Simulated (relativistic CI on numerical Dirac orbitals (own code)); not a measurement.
**Sensitivity of the levels of Lr XLII to α and to the nuclear radius**

Calculated at this level of theory: Dirac-Coulomb-Breit CI, KLI orbitals optimised for each configuration, derivatives by finite differences, unscaled Slater integrals, QED left out (own radial code, finite nucleus).

CI space (outside the closed core [Kr] 4d10): 4f14 5s2, 4f14 5s 5p, 4f14 5p2, 4f14 5s 5d, 4f14 5s 5f, 4f14 5d2, 4f12 5s2 5p2, 4f14 5p 5d. Levels of other configurations are missing.

With x = (α/α₀)² − 1 an excitation energy changes as ω = ω₀ + qx; K = 2q/ω₀ is the relative enhancement. Terms are leading LS components, so labels can repeat. The field-shift factor is F = δν/δ⟨r²⟩ for the transition from the lowest level.

Lowest level 4f14 5s2 1S_0.

```csv
Level,ω₀ (cm⁻¹),q (cm⁻¹),K,F (GHz/fm²)
4f14 5s 5p 3P°_0,675011,196100,0.581,-10400
4f14 5s 5p 3P°_1,728579,214300,0.588,-10500
4f14 5p2 3P_0,1525175,431100,0.565,-20900
4f14 5s 5p 3P°_2,1942510,2.179e+06,2.24,-12500
4f14 5s 5p 1P°_1,2045711,2.156e+06,2.11,-12400
4f14 5p2 3P_1,2741593,2.385e+06,1.74,-23000
4f14 5p2 1D_2,2752567,2.382e+06,1.73,-22700
4f14 5s 5d 3D_1,3126236,2.244e+06,1.44,-12400
4f14 5s 5d 3D_2,3153637,2.25e+06,1.43,-12500
4f14 5s 5d 3D_3,3353041,2.488e+06,1.48,-12400
4f14 5s 5d 1D_2,3403030,2.488e+06,1.46,-12600
4f14 5p 5d 3F°_2,3840773,2.465e+06,1.28,-22900
4f14 5p 5d 3D°_1,3947544,2.45e+06,1.24,-22900
4f14 5p2 3P_2,4021885,4.319e+06,2.15,-24800
4f14 5p2 1S_0,4073337,4.34e+06,2.13,-24900
4f14 5p 5d 3P°_2,4125040,2.7e+06,1.31,-22900
4f14 5p 5d 3F°_3,4127579,2.702e+06,1.31,-22800
4f14 5s 5f 3F°_3,4755175,2.541e+06,1.07,-12600
4f14 5s 5f 3F°_2,4756033,2.494e+06,1.05,-12300
4f14 5s 5f 3F°_4,4811102,2.565e+06,1.07,-12400
4f14 5s 5f 1F°_3,4836333,2.597e+06,1.07,-12700
4f14 5p 5d 3D°_2,5145513,4.415e+06,1.72,-24900
4f14 5p 5d 3P°_0,5163554,4.418e+06,1.71,-24900
```

At this charge energies of transitions that change n are usually good to better than 1 %, and those within a shell (Δn = 0) to a few per cent.
